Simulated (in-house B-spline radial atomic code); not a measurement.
Ionising Mt7+ with different functionals

Computed with an all-electron radial atomic-structure program (B-spline basis): four-component Dirac-Coulomb Hamiltonian, Fermi nucleus of rms radius 6.01962 fm, spin-restricted, spherical fractional occupations for the functionals, and exact exchange of hybrids averaged over the configuration. The ionisation energy is the difference of two self-consistent energies, [Rn] 5f14 6d2 → [Rn] 5f14 6d1, without Breit or QED terms; ε is the level of the shell that loses the electron (mean over j). The electron is taken from both j subshells in proportion to 2j + 1, so the result is a j average, not the step between ground levels.

| method | rung | ΔSCF (eV) | -ε(6d) (eV) |
| --- | --- | --- | --- |
| PBE0 | global hybrid | 93.16 | 87.90 |
| BHandHLYP | global hybrid | 93.16 | 89.76 |
| LC-wPBE | range-separated hybrid | 93.10 | 90.80 |
| CAM-B3LYP | range-separated hybrid | 93.34 | 89.56 |

Q: Among the functionals, which spreads more, the ΔSCF values or the orbital energies?

A: The orbital energies: ΔSCF values span about 0.24 eV and the orbital energies 2.90 eV; here energy differences depend much less on the functional than eigenvalues do.

Q: How do they compare with the NIST value?

A: NIST lists 94 eV ± 2.1 (tabulated theory, ground level to ground level). Errors run from -0.90 to -0.66 eV; all lie within about twice that uncertainty, so the table can't rank the methods.

Timing: 4 timed runs behind this took 5.2 to 20 s of wall time each, on one thread (processor not recorded).
